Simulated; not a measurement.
Consider the hydrogenolysis of a B–Si bond: `C=C[SiH2]BC` + H₂ → `BC` + `C=C[SiH3]`.

Computed with an electronic-structure code on PBE0-D4/def2-TZVP structures; ΔE is electronic, products minus reactants. CCSD(T)/CBS is the MP2 limit (def2-TZVPP, def2-QZVPP) plus CCSD(T) − MP2 in def2-TZVPP, frozen cores. This one scheme is used for every species. DFT in def2-TZVPP. B3LYP here is the variant with VWN-RPA as its local correlation; programs differ in this. HSE06 is defined as in plane-wave codes. One conformer a species, not always the lowest.

`C=C[SiH2]BC`:

```xyz
14

C     1.490    1.344    1.673
C     0.416    1.245    0.894
Si    0.477    0.709   -0.892
B    -0.561   -0.976   -1.293
C    -1.509   -1.680   -0.288
H     2.488    1.136    1.298
H     1.424    1.638    2.718
H    -0.554    1.470    1.337
H    -0.126    1.777   -1.752
H     1.911    0.577   -1.284
H    -0.394   -1.483   -2.370
H    -0.858   -2.454    0.158
H    -2.336   -2.228   -0.745
H    -1.869   -1.075    0.546
```

H₂:

```xyz
2

H     0.013   -0.182   -0.326
H    -0.013    0.182    0.326
```

`BC`:

Z-matrix (Å, degrees):
```
C
B 1 1.548
H 1 1.091 2 115.2
H 1 1.105 2 103.3 3 -114.8
H 1 1.091 2 115.2 3 130.4
H 2 1.199 1 120.9 3 -157.0
H 2 1.199 1 120.9 3 26.7
```

`C=C[SiH3]`:

Z-matrix (Å, degrees):
```
Si
C 1 1.859
H 1 1.488 2 110.8
H 1 1.487 2 109.0 3 -120.3
H 1 1.488 2 110.8 3 119.3
C 2 1.330 1 123.1 3 120.2
H 2 1.089 1 118.8 3 -59.8
H 6 1.087 2 122.2 1 -180.0
H 6 1.087 2 121.7 1 0.0
```

```
             level  ΔE (kcal/mol)  difference from CCSD(T)/CBS
       LDA (SPW92)           -6.1                          3.0
            PBE-D4           -5.9                          3.2
         revPBE-D4           -5.3                          3.8
           BLYP-D4           -7.9                          1.2
         r2SCAN-D4           -7.7                          1.4
            B97M-V           -8.7                          0.4
           PBE0-D4           -7.7                          1.4
          B3LYP-D4           -9.3                         -0.2
        r2SCANh-D4           -8.2                          0.9
        r2SCAN0-D4           -8.9                          0.2
          HSE06-D4           -7.7                          1.4
          BHLYP-D4          -11.3                         -2.2
      CAM-B3LYP-D4          -10.7                         -1.6
           ωB97X-V           -9.7                         -0.6
           ωB97M-V          -10.0                         -0.9
            B2PLYP          -11.2                         -2.1
          PBE-QIDH           -9.7                         -0.6
               PBE           -7.5                          1.6
            revPBE           -8.2                          0.9
              BLYP          -10.9                         -1.8
            r2SCAN           -8.3                          0.8
              PBE0           -9.1                          0.0
             B3LYP          -11.8                         -2.7
           r2SCANh           -8.8                          0.3
             HSE06           -9.1                          0.0
         CAM-B3LYP          -12.2                         -3.1
           LC-ωPBE          -10.1                         -1.0
RPA@PBE/def2-TZVPP          -10.2                         -1.1
      MP2/def2-SVP          -11.0                         -1.9
     CCSD/def2-SVP          -12.1                         -3.0
  CCSD(T)/def2-SVP          -11.1                         -2.0
     HF/def2-TZVPP          -17.1                         -8.0
SCS-MP2/def2-TZVPP          -11.2                         -2.1
   CCSD/def2-TZVPP          -10.9                         -1.8
     HF/def2-QZVPP          -17.1                         -8.0
    MP2/def2-QZVPP           -9.4                         -0.3
SCS-MP2/def2-QZVPP          -10.9                         -1.8
      HF/CBS(def2)          -17.2                         -8.1
     MP2/CBS(def2)           -9.1                          0.0
    CCSD/CBS(def2)          -10.4                         -1.3
       CCSD(T)/CBS           -9.1                            0
```

Largest T1 diagnostic among the species: 0.012.

Leaving LDA and LC-ωPBE aside and taking each functional with its dispersion term where it has one, the values spread over 6.0 kcal/mol, from BHLYP-D4 to revPBE-D4. LDA lies +1.4 kcal/mol from PBE without D4. From PBE to PBE0 (25 % exact exchange), in def2-TZVPP and without D4, ΔE moves by −1.6 kcal/mol.

CCSD(T)/CBS has its own doubt, a few kJ/mol and more with outer-core shells, so smaller differences from it don't rank the levels.

Wall times of runs on species here (2 to 14 atoms): CCSD(T)/def2-SVP single point (4 runs), 0.1 to 8 s each; PBE-D4/def2-TZVPP single point (4 runs), 0.1 to 3.1 s each; r2SCAN0-D4/def2-TZVPP single point (4 runs), 0.15 to 6.5 s each; B3LYP-D4/def2-TZVPP single point (4 runs), 0.1 to 6.5 s each; wB97M-V/def2-TZVPP single point (4 runs), 0.15 to 15 s each; PBE0-D4/def2-TZVP vibrational analysis (4 runs), 0.15 s to 3.9 min each. They ran on 2 to 4 threads of Arm Neoverse V2 (where recorded). Some hosts were shared, and the program was a development build.
